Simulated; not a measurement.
Reactions of `F[CH](F)[AlH][SiH3]`.

Program: an electronic-structure code. Geometries: PBE0-D4/def2-TZVP. ΔE: electronic, gas phase. CCSD(T)/CBS adds triple-zeta CCSD(T) − MP2 to the extrapolated MP2 energy (def2 sets, frozen cores). This one scheme is used for every species. Elements past krypton have def2 core potentials. For Ga, Ge, In outer-core shells are correlated without core-valence functions, which leaves a few kJ/mol of doubt a bond. Scalar relativity is left out up to krypton. Each species was taken in one conformer, which may not be the lowest. Close contacts that the SMILES don't draw, and that count in the energies: Al···F 1.99 Å in `F[CH](F)[AlH][SiH3]`; Al···F 1.96 Å in `F[CH](F)[AlH2]`; H···Al 2.01 Å in `[AlH2][S][AlH][SiH3]`.

(1) Order these by ΔE at CCSD(T)/CBS, lowest first. (Estimate.)
A. `F[CH](F)[AlH][SiH3]` + `[AlH2][SH]` → `[AlH2][S][AlH][SiH3]` + `FCF`
B. `F[CH](F)[AlH][SiH3]` + `CB[SiH2][AlH2]` → `[AlH2][SiH2]BC[SiH3]` + `F[CH](F)[AlH2]`
C. `F[CH](F)[AlH][SiH3]` + `C[O][Ga]([OH])[SH]` → `C[O][Ga]([SH])[O][SiH3]` + `F[CH](F)[AlH2]`
D. `F[CH](F)[AlH][SiH3]` + `F[CH2][InH2]` → `F[CH2][AlH][SiH3]` + `F[CH](F)[InH2]`
E. `F[CH](F)[AlH][SiH3]` + `OC(F)F` → `FC(F)OC(F)F` + `[AlH2][SiH3]`
F. `F[CH](F)[AlH][SiH3]` + `C#CS` → `C#CS[SiH3]` + `F[CH](F)[AlH2]`
G. `F[CH](F)[AlH][SiH3]` + GeH₄ → `[SiH3][AlH][GeH3]` + `FCF`

Largest T1 diagnostic: 0.014, for `[AlH2][SiH2]BC[SiH3]`.

Results:

(1) A (-39.7 kcal/mol), C (-22.3 kcal/mol), G (-15.0 kcal/mol), F (-12.9 kcal/mol), B (-2.4 kcal/mol), D (+0.2 kcal/mol), E (+5.4 kcal/mol).

Wall times of runs on species here (5 to 15 atoms): PBE0-D4/def2-TZVP relaxation (19 runs), 2.4 s to 2.3 min each on 2 to 4 threads, plus one NVIDIA H100 GPU for 2 of the runs; PBE0-D4/def2-TZVP vibrational analysis (15 runs), 7 s to 7.1 min each on 2 to 4 threads. They ran on various AMD EPYC, Arm Neoverse and Intel Xeon processors (where recorded). Some hosts and some GPUs were shared, so the times are rough. The program was a development build.
